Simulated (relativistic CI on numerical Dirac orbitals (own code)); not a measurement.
## Line list: Electric-dipole lines, Og+

Computed by Dirac-Coulomb-Breit CI, orbitals from a KLI potential per configuration, a model potential for QED, valence Slater integrals scaled by 0.85, P86 correlation energy added to each configuration (own radial code, finite nucleus).

Configuration list (outside the closed core [Rn] 5f14 6d10): 7s2 7p5, 7s2 7p4 7d, 7s2 7p4 8s, 7s 7p6, 7s2 7p4 8p, 7s2 7p4 9s, 7s2 7p4 8d, 7s2 7p4 9p, 7s2 7p4 7f, 7s2 7p4 6f, 7s2 7p4 9d, 7s2 7p4 5g, 7s2 7p4 8f, 7s2 7p4 9f, 7s2 7p3 7d2, 7s2 7p2 7d3, 7s2 7p2 7d2 8s, 7s2 7p2 7d2 8p, 7s2 7p2 7d2 9s, 7s2 7p2 7d2 8d. Double excitations out of closed p, d and f shells are left out; levels of such configurations are missing from the list, as are those of other unlisted configurations, and high levels can miss mixing partners. These lack a partner that the ground configuration has and come out too high: 7s2 7p4 9p, 7s2 7p4 7f, 7s2 7p4 6f, 7s2 7p4 9d, 7s2 7p4 5g.

| λ vac (nm) | Lower | Upper | A (s⁻¹) | gf | Branching (%) |
| --- | --- | --- | --- | --- | --- |
| 86.448 | 7s2 7p5 2P°_3/2 [1] | 7s2 7p4 9d 2D_5/2 [86] | 2.41e+09 | 1.62e+00 | 95.8 |
| 95.433 | 7s2 7p5 2P°_3/2 [1] | 7s2 7p4 8d 2D_5/2 [51] | 2.38e+09 | 1.95e+00 | 95.7 |
| 95.592 | 7s2 7p5 2P°_3/2 [1] | 7s2 7p4 8d 2P_3/2 [47] | 2.80e+09 | 1.53e+00 | 95.7 |
| 115.96 | 7s2 7p5 2P°_3/2 [1] | 7s2 7p4 7d 2D_5/2 [22] | 1.86e+09 | 2.26e+00 | 99.9 |
| 116.73 | 7s2 7p5 2P°_3/2 [1] | 7s2 7p4 7d 2D_3/2 [21] | 9.73e+08 | 7.95e-01 | 99.8 |
| 122.66 | 7s2 7p5 2P°_3/2 [1] | 7s2 7p4 7d 2D_5/2 [18] | 2.17e+09 | 2.94e+00 | 99.9 |
| 125.29 | 7s2 7p5 2P°_3/2 [1] | 7s2 7p4 7d 2D_3/2 [14] | 2.23e+09 | 2.10e+00 | 100.0 |
| 129.05 | 7s2 7p5 2P°_3/2 [1] | 7s2 7p4 7d 4P_1/2 [13] | 1.14e+09 | 5.71e-01 | 99.9 |
| 163.87 | 7s2 7p5 2P°_3/2 [1] | 7s2 7p4 8s 2S_1/2 [4] | 1.02e+09 | 8.20e-01 | 100.0 |
| 309.36 | 7s2 7p4 8s 4P_5/2 [2] | 7s2 7p4 8p 4D°_7/2 [17] | 3.61e+08 | 4.15e+00 | 95.5 |
| 309.87 | 7s2 7p4 8s 4P_5/2 [2] | 7s2 7p4 8p 2D°_5/2 [16] | 2.11e+08 | 1.83e+00 | 55.9 |
| 321.33 | 7s2 7p4 8s 2P_3/2 [3] | 7s2 7p4 8p 2P°_3/2 [20] | 1.83e+08 | 1.13e+00 | 75.7 |
| 321.72 | 7s2 7p4 8s 2S_1/2 [4] | 7s2 7p4 8p 2P°_3/2 [24] | 3.41e+08 | 2.12e+00 | 95.7 |
| 343.93 | 7s2 7p4 7d 2D_3/2 [6] | 7s2 7p4 6f 2D°_3/2 [36] | 1.51e+08 | 1.07e+00 | 39.4 |
| 346.20 | 7s2 7p4 7d 2D_3/2 [6] | 7s2 7p4 6f 4F°_5/2 [34] | 2.15e+08 | 2.32e+00 | 53.0 |
| 348.49 | 7s2 7p4 7d 2P_1/2 [9] | 7s2 7p4 6f 2D°_3/2 [36] | 1.92e+08 | 1.39e+00 | 49.9 |
| 349.40 | 7s2 7p4 7d 4D_7/2 [7] | 7s2 7p4 6f 4F°_7/2 [33] | 1.33e+08 | 1.94e+00 | 32.7 |
| 349.85 | 7s2 7p4 7d 4D_5/2 [8] | 7s2 7p4 6f 4F°_5/2 [34] | 1.69e+08 | 1.86e+00 | 41.5 |
| 351.70 | 7s2 7p4 7d 4D_5/2 [8] | 7s2 7p4 6f 4F°_7/2 [33] | 2.46e+08 | 3.66e+00 | 60.7 |
| 352.96 | 7s2 7p4 7d 4D_7/2 [7] | 7s2 7p4 6f 4F°_9/2 [27] | 3.49e+08 | 6.52e+00 | 82.5 |
| 357.86 | 7s2 7p4 8s 2P_3/2 [3] | 7s2 7p4 8p 2D°_5/2 [16] | 1.53e+08 | 1.76e+00 | 40.4 |
| 364.62 | 7s2 7p4 7d 4F_9/2 [11] | 7s2 7p4 6f 4F°_9/2 [27] | 6.39e+07 | 1.27e+00 | 15.1 |
| 374.65 | 7s2 7p4 8s 2P_3/2 [3] | 7s2 7p4 8p 2P°_1/2 [15] | 2.16e+08 | 9.09e-01 | 79.4 |
| 425.77 | 7s2 7p4 8s 4P_5/2 [2] | 7s2 7p4 8p 2D°_5/2 [10] | 9.02e+07 | 1.47e+00 | 62.9 |
| 440.22 | 7s2 7p4 8s 4P_5/2 [2] | 7s2 7p4 8p 4P°_3/2 [5] | 1.44e+08 | 1.67e+00 | 87.3 |
| 477.48 | 7s2 7p4 8p 4P°_3/2 [5] | 7s2 7p4 9s 4P_5/2 [25] | 3.93e+07 | 8.06e-01 | 19.9 |
| 509.27 | 7s2 7p4 8p 2P°_3/2 [24] | 7s2 7p4 8d 2D_5/2 [58] | 1.17e+08 | 2.73e+00 | 20.7 |
| 512.04 | 7s2 7p4 8p 4D°_7/2 [17] | 7s2 7p4 8d 4F_9/2 [35] | 1.40e+08 | 5.48e+00 | 100.0 |
| 518.49 | 7s2 7p4 8p 2D°_5/2 [16] | 7s2 7p4 8d 4D_7/2 [32] | 6.69e+07 | 2.16e+00 | 47.5 |
| 521.94 | 7s2 7p4 8s 2P_3/2 [3] | 7s2 7p4 8p 2D°_5/2 [10] | 5.33e+07 | 1.31e+00 | 37.1 |
| 669.59 | 7s2 7p4 6f 4F°_9/2 [27] | 7s2 7p4 5g 4G_11/2 [76] | 1.00e+08 | 8.09e+00 | 85.4 |
| 673.90 | 7s2 7p4 6f 4G°_11/2 [28] | 7s2 7p4 5g 4H_13/2 [79] | 1.12e+08 | 1.07e+01 | 95.1 |
| 682.84 | 7s2 7p4 6f 4F°_7/2 [33] | 7s2 7p4 5g 4G_9/2 [75] | 8.32e+07 | 5.82e+00 | 72.8 |
| 689.87 | 7s2 7p4 6f 4F°_5/2 [34] | 7s2 7p4 5g 2G_7/2 [77] | 7.62e+07 | 4.35e+00 | 69.3 |
| 711.03 | 7s2 7p4 6f 2G°_9/2 [39] | 7s2 7p4 5g 2H_11/2 [81] | 1.05e+08 | 9.51e+00 | 94.3 |
| 745.36 | 7s2 7p4 6f 4D°_3/2 [42] | 7s2 7p4 5g 2F_5/2 [84] | 7.23e+07 | 3.62e+00 | 45.5 |
| 754.63 | 7s2 7p4 6f 2F°_7/2 [44] | 7s2 7p4 5g 2G_9/2 [80] | 1.01e+08 | 8.61e+00 | 89.2 |
| 759.58 | 7s2 7p4 6f 2D°_5/2 [45] | 7s2 7p4 5g 2F_7/2 [82] | 7.14e+07 | 4.94e+00 | 61.0 |
| 837.56 | 7s2 7p4 9s 4P_5/2 [25] | 7s2 7p4 9p 4D°_7/2 [49] | 5.64e+07 | 4.75e+00 | 24.6 |
| 839.19 | 7s2 7p4 9s 4P_5/2 [25] | 7s2 7p4 9p 2D°_5/2 [48] | 3.49e+07 | 2.21e+00 | 16.3 |
| 875.21 | 7s2 7p4 8d 2D_5/2 [58] | 7s2 7p4 7f 2F°_7/2 [106] | 5.25e+07 | 4.82e+00 | 32.0 |
| 882.27 | 7s2 7p4 8p 4D°_7/2 [17] | 7s2 7p4 9s 4P_5/2 [25] | 4.22e+07 | 2.96e+00 | 21.4 |
| 913.38 | 7s2 7p4 8d 2F_7/2 [40] | 7s2 7p4 7f 2G°_9/2 [61] | 5.97e+07 | 7.46e+00 | 52.5 |
| 913.84 | 7s2 7p4 8d 4D_7/2 [32] | 7s2 7p4 7f 4F°_9/2 [56] | 5.43e+07 | 6.80e+00 | 33.1 |
| 930.20 | 7s2 7p4 8d 4F_9/2 [35] | 7s2 7p4 7f 4G°_11/2 [57] | 6.83e+07 | 1.06e+01 | 46.7 |

Terms are leading LS components. Brackets give the number of a level in order of energy, since labels repeat. The list gives strong lines, with weight on those to low levels, without lines whose two gauges differ by over a factor of 2.5, among the lowest 124 of 2644 levels, so that lines to higher ones, which can be the strongest, are missing, and without lines across small gaps between configurations, and without 33 lines that miss the measured interval by over 3.5 %, start from a term whose rates miss tabulated ones by over 60 %, have gauges far apart or, lacking measured levels, span too small a gap for the errors found; lines with a level outside our table were not tested and can miss by more. Levels whose partners in the same complex of configurations lie outside the list can be far off, and so can their lines. Rates are taken at the computed energies, electric ones in the length gauge.

For a near-neutral ion this model can misplace configurations by up to about 10,000 cm⁻¹ (more where the count of f electrons changes) and terms by 10 to 25 % of their spread. Rates follow the energies as ν³ (E1, M1) or ν⁵ (E2), so they and the lifetimes can be off by large factors. The fine structure of a lone outer electron comes out too small, for d and f at times inverted, and misplaced configurations move strength between like terms.

LS names give the leading component of a level, which can be under half, so a name can repeat, a term be missing and a line seem to break the LS rules.

The run behind this took 3.7 s of wall time on one thread of Intel Xeon 6975P-C (Granite Rapids). The host was shared with other jobs.
